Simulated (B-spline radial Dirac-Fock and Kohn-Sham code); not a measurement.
Z = 96 (curium), transition energy 265 keV. Method: a Dirac-Hartree-Slater potential of the neutral atom with a Latter tail (no hole, which puts coefficients of high multipoles low close above an edge), finite nucleus with surface currents. Computed with a radial finite-basis atomic code. Subshells that would emit electrons below 1 keV are left out.

Q: A pure transition shows α(K) = 0.0973, L1/L2 = 0.220 and L1/L3 = 0.584. What is its multipolarity?
A. E4
B. M2
C. M4
D. E1
E. E2
F. M3
G. M1
H. E3

A: E. For comparison, α(K), L1/L2, L1/L3 are E1 0.0446, 2.87, 4.78; E3 0.232, 0.136, 0.488; E4 0.543, 0.116, 0.472; M1 1.60, 7.17, 230; M2 4.59, 6.10, 10.2; M3 9.48, 4.54, 2.03; M4 18.9, 3.59, 0.848.
